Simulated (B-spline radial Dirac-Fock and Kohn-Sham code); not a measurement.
Scattering functions of Ac³⁵⁺

System: actinium as Ac³⁵⁺, [Kr] 4d10 4f8.

Input file task.json (cfg lists n, l and occupation; rrms is the nuclear radius in fm):

```json
{"items": [{
  "Z": 89,
  "q": 35,
  "cfg": [[1, 0, 2], [2, 0, 2], [2, 1, 6], [3, 0, 2], [3, 1, 6], [3, 2, 10], [4, 0, 2], [4, 1, 6], [4, 2, 10], [4, 3, 8]],
  "A": 227,
  "rrms": 5.6697,
  "do": ["scatter"],
  "s": [0.0, 0.05, 0.1, 0.15, 0.2, 0.25, 0.3, 0.35, 0.4, 0.45, 0.5, 0.6, 0.7, 0.8, 0.9, 1.0, 1.1, 1.2, 1.4, 1.6, 1.8, 2.0, 2.5, 3.0, 3.5, 4.0, 5.0, 6.0],
  "pz": [0, 0.1, 0.2, 0.3, 0.4, 0.5, 0.6, 0.8, 1.0, 1.2, 1.4, 1.6, 1.8, 2.0, 2.5, 3.0, 4.0, 5.0, 7.0, 10.0, 15.0, 20.0, 30.0, 40.0, 60.0, 100.0],
  "hv_scatter": [1000, 2000, 10000, 30000, 100000, 200000, 500000, 1000000]
}]}
```

Launch: `python xray_run.py task.json out`

The computed values come from a radial finite-basis atomic code: Dirac-Fock orbitals of the configuration average with a finite nucleus. f₀ is the Fourier transform of the spherical electron density, S the Waller-Hartree incoherent function, and s = sin θ/λ.

```
s (Å⁻¹)      f₀       S
      0  54.000   0.000
   0.05  53.926   0.054
    0.1  53.704   0.216
   0.15  53.338   0.482
    0.2  52.832   0.848
   0.25  52.191   1.308
    0.3  51.424   1.855
   0.35  50.539   2.480
    0.4  49.547   3.173
   0.45  48.458   3.926
    0.5  47.285   4.727
    0.6  44.734   6.439
    0.7  41.996   8.235
    0.8  39.169  10.054
    0.9  36.343  11.849
      1  33.597  13.590
    1.1  30.993  15.259
    1.2  28.576  16.849
    1.4  24.410  19.797
    1.6  21.164  22.476
    1.8  18.738  24.932
      2  16.948  27.191
    2.5  14.038  32.006
      3  11.890  35.691
    3.5   9.919  38.480
      4   8.215  40.656
      5   5.977  43.887
      6   4.907  46.185
```

f₀ starts at the number of electrons, 54, and has fallen to half at s ≈ 1.28 Å⁻¹. The sum of ⟨r²⟩ over the electrons is 4.029 bohr².
